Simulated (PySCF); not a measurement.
# Spin-rotation constants: `C[P+](C)(C)[S-]->[Mg]([Br])([Br])<-[S-][P+](C)(C)C`, C6H18Br2MgP2S2

Geometry:
```
atom   x (Å)   y (Å)   z (Å)
 Mg1  -0.429   0.001  -0.733
 Br2   0.720  -0.005   1.458
 Br3   1.246   0.023  -2.495
  S4  -1.808   2.191  -0.813
  P5  -0.429   3.406  -0.103
  C6   1.306   3.138  -0.621
  C7  -0.818   5.099  -0.675
  C8  -0.402   3.526   1.723
  H9   1.897   4.010  -0.348
 H10   1.343   2.990  -1.702
 H11   1.719   2.257  -0.128
 H12  -0.127   5.821  -0.245
 H13  -0.752   5.125  -1.762
 H14  -1.838   5.341  -0.380
 H15  -0.067   2.582   2.152
 H16  -1.414   3.737   2.068
 H17   0.271   4.323   2.033
 S18  -1.779  -2.205  -0.840
 P19  -0.384  -3.409  -0.143
 C20  -0.358  -3.551   1.681
 C21  -0.750  -5.100  -0.736
 C22   1.348  -3.113  -0.656
 H23   0.323  -4.344   1.983
 H24  -1.368  -3.778   2.022
 H25  -0.035  -2.609   2.122
 H26  -0.050  -5.818  -0.314
 H27  -1.767  -5.360  -0.444
 H28  -0.683  -5.112  -1.823
 H29   1.749  -2.233  -0.152
 H30   1.384  -2.951  -1.734
 H31   1.950  -3.981  -0.394
```

Computed, not measured: GIAO KT3/def2-SVP magnetisability, rotational g tensor and spin-rotation constants, non-relativistic, gas phase (PySCF 2.14.0). Geometry: GFN2-xTB.

The calculation is non-relativistic, which matters for the atoms heavier than Zn.

Question: Give the nuclear spin-rotation constants along the inertial axes (H = +C I·J) beside the isotropic shieldings.

Answer: Rotational constants 0.3997, 0.1708, 0.1523 GHz. A star marks the isotopologue with that one atom substituted, in its own axes.
```
atom  isotope  Caa (kHz)  Cbb (kHz)  Ccc (kHz)  mean (kHz)  σ (ppm)
 Br2     79Br      0.256      0.103      0.098       0.152   2713.5
 Br3     79Br      0.292      0.103      0.113       0.169   2673.2
  P5      31P      0.575      0.253      0.213       0.347    376.2
  H9       1H     -0.012     -0.020     -0.009      -0.014     30.5
 H10       1H     -0.045      0.005     -0.014      -0.018     29.0
 H11       1H     -0.006     -0.015     -0.008      -0.010     28.0
 H12       1H     -0.018     -0.020     -0.007      -0.015     30.6
 H13       1H     -0.043      0.004     -0.018      -0.019     30.1
 H14       1H     -0.040     -0.016     -0.002      -0.019     30.3
 H15       1H     -0.004     -0.011     -0.012      -0.009     28.0
 H16       1H     -0.049     -0.010     -0.004      -0.021     30.6
 H17       1H     -0.018     -0.018     -0.009      -0.015     30.7
 P19      31P      0.575      0.253      0.213       0.347    376.2
 H23       1H     -0.018     -0.018     -0.009      -0.015     30.7
 H24       1H     -0.049     -0.010     -0.004      -0.021     30.6
 H25       1H     -0.004     -0.011     -0.012      -0.009     28.0
 H26       1H     -0.018     -0.020     -0.007      -0.015     30.6
 H27       1H     -0.040     -0.016     -0.002      -0.019     30.3
 H28       1H     -0.043      0.004     -0.018      -0.019     30.1
 H29       1H     -0.006     -0.015     -0.008      -0.010     28.0
 H30       1H     -0.045      0.005     -0.014      -0.018     29.0
 H31       1H     -0.012     -0.020     -0.009      -0.014     30.5
 Mg1    25Mg*     -0.033     -0.010     -0.011      -0.018    515.6
  S4     33S*      0.063      0.023      0.021       0.036    744.4
  C6     13C*      0.059      0.024      0.020       0.034    170.0
```
For the geometry as given, no vibrational averaging.

Cost: the PySCF run behind this (31 atoms in its input) took 9.5 min (wall time) on one thread of Intel Xeon at 2.5 GHz, with a peak memory of 1.8 GiB. The host was shared with other jobs.
